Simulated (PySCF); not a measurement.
## Removing the step error of a finite difference

System: CBCl₂NO, singlet, geometry from GFN2-xTB. Level: PBE0/6-31G, polarisability run with PySCF. Sums are taken with unrounded values, so a last digit can differ.

Second differences of the energy in a field along z gave a polarisability along z of 25.307 bohr³ at step 0.005 and 25.453 bohr³ at step 0.05 (atomic units).

### Question
Extrapolate to zero step.

### Answer
The leading error of a symmetric difference goes as h², so A(h) = A0 + c h². Then c = (25.453 - (25.307))/(0.05² - 0.005²) = 59.0 (atomic units) and A0 = 25.307 - c × 0.005² = 25.305 bohr³. The analytic value from the same program and level is 25.305 bohr³: the smaller step missed it by 0.001, the extrapolation by 0.000.
